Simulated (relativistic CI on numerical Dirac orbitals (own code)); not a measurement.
**Forbidden transitions in Fm⁶⁸⁺**

These numbers are calculated, not measured: Dirac-Coulomb-Breit CI, orbitals from a KLI potential per configuration, model QED, unscaled Slater integrals (own radial code, finite nucleus).

Configuration list (outside the closed core [Ar] 3d10): 4s2 4p2, 4s2 4p 4d, 4s 4p3, 4s2 4d2, 4p4, 4s2 4p 4f, 4s 4p2 4d, 4s2 4f2, 4s 4p2 4f, 4p2 4d2, 4s2 4d 4f, 4s 4p 4d2, 4p3 4d, 4p2 4f2, 4s 4p 4d 4f, 4p3 4f, 4s 4p 4f2, 4s2 4d 5s, 4p2 4d 4f, 4s2 4p 5s, 4s2 4f 5s, 4s2 4p 5p, 4s 4p 4d 5s, 4p3 5s, 4s2 4p 5d, 4s 4p2 5s, 4s 4p 4f 5s, 4s2 4p 5f, 4p2 4d 5s, 4s2 4p 5g, 4s 4p2 5p, 4s2 5s2, 4p2 4f 5s, 4s 4p2 5d, 4s2 4p 6s, 4s 4p2 5f. Levels of other configurations are missing.

```
λ vac (nm)                Lower                 Upper  Type   A (s⁻¹)        gf  Branching (%)
    2.4134     4s2 4p2 3P_1 [2]     4s2 4p2 1S_0 [13]    M1  1.11e+09  9.70e-05           34.3
    2.4438     4s2 4p2 1D_2 [3]     4s2 4p2 1S_0 [13]    E2  2.77e+08  2.48e-05            8.5
    2.4826     4s2 4p2 3P_1 [2]     4s2 4p2 3P_2 [12]    E2  7.52e+07  3.47e-05            2.3
    2.4826     4s2 4p2 3P_1 [2]     4s2 4p2 3P_2 [12]    M1  5.20e+08  2.40e-04           16.2
    2.5083     4s2 4p2 3P_0 [1]      4s2 4p2 1D_2 [3]    E2  9.72e+07  4.58e-05          100.0
    2.5147     4s2 4p2 1D_2 [3]     4s2 4p2 3P_2 [12]    E2  1.71e+08  8.12e-05            5.3
    2.5147     4s2 4p2 1D_2 [3]     4s2 4p2 3P_2 [12]    M1  5.15e+08  2.44e-04           16.1
    2.5411     4s2 4p2 3P_0 [1]      4s2 4p2 3P_1 [2]    M1  6.70e+08  1.94e-04          100.0
    2.5772  4s2 4p 4d 3P°_2 [8]  4s2 4p 4d 3F°_4 [34]    E2  6.71e+07  6.02e-05            2.2
    2.5866  4s2 4p 4d 3F°_3 [9]  4s2 4p 4d 3F°_4 [34]    M1  5.12e+08  4.62e-04           16.9
```

Terms are leading LS components. Brackets give the number of a level in order of energy, since labels repeat. The list gives strong lines, with weight on those to low levels, among the lowest 400 of 1751 levels, so that lines to higher ones, which can be the strongest, are missing. Levels whose partners in the same complex of configurations lie outside the list can be far off, and so can their lines. Rates are taken at the computed energies, electric ones in the length gauge.

At this charge energies of transitions that change n are usually good to better than 1 %, and those within a shell (Δn = 0) to a few per cent.

LS names give the leading component of a level, which can be under half, so a name can repeat, a term be missing and a line seem to break the LS rules.

Run time: the calculation behind this took 2.3 s on one thread (processor not recorded).
